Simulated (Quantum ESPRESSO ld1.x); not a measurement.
All-electron atom: Am XI in [Hg] 5f3 6p2.

All-electron calculation, Dirac Kohn-Sham, PBEsol, spin-unpolarised, spherical densities, point nucleus; open shells fill j = l - 1/2 first. Program: ld1.x of Quantum ESPRESSO 7.5.

Energy parts (eV):
total: -829657
kinetic: 1037960
electron-nucleus: -2149000
Hartree: 294866
exchange-correlation: -13482

Orbitals (lengths in bohr, moments of r in powers of bohr):
orbital  occ.  eigenvalue (eV)   <1/r>  small-component weight
1s1/2       2          -125451   130.6                1.38e-01
2s1/2       2         -23840.7   33.24                3.27e-02
2p1/2       2         -23010.6   33.09                3.28e-02
2p3/2       4         -18513.9   23.65                2.73e-02
3s1/2       2         -6193.48   12.03                1.13e-02
3p1/2       2         -5817.54   11.92                1.12e-02
3p3/2       4         -4772.57   9.415                9.60e-03
3d3/2       4         -4187.62   9.319                9.49e-03
3d5/2       6         -3979.68   8.833                9.10e-03
4s1/2       2         -1719.35   5.162                4.14e-03
4p1/2       2         -1548.72   5.044                4.04e-03
4p3/2       4         -1271.52   4.184                3.41e-03
4d3/2       4         -1003.04   4.008                3.20e-03
4d5/2       6         -952.628   3.837                3.06e-03
4f5/2       6         -599.259   3.585                2.72e-03
4f7/2       8         -585.741   3.520                2.66e-03
5s1/2       2         -502.277   2.323                1.39e-03
5p1/2       2         -434.179   2.211                1.29e-03
5p3/2       4         -364.880   1.892                1.07e-03
5d3/2       4         -264.817   1.687                8.86e-04
5d5/2       6         -254.181   1.624                8.40e-04
5f5/2       3         -143.129   1.248                5.24e-04
5f7/2       0         -141.345   1.228                5.11e-04
6s1/2       2         -185.162   1.078                4.25e-04
6p1/2       2         -161.636   1.000                3.77e-04
6p3/2       0         -144.793  0.8880                3.23e-04

The highest occupied level is 5f5/2 at -143.13 eV. The configuration is held as typed, so some empty levels lie below it. For comparison, the ionisation energy in NIST's Atomic Spectra Database is 163 eV (theoretical). In exact Kohn-Sham theory the highest level is minus the ionisation energy; the functional's error, spin-orbit coupling or QED terms that a run lacks, the filling of open shells and the uncertainty of a tabulated value can all part the two.

Beside tabulated values, note that spin-unpolarised runs miss the spin-polarisation part of the exchange energy of open shells.

The calculation behind this took 0.89 s (wall time) on one thread (processor not recorded).
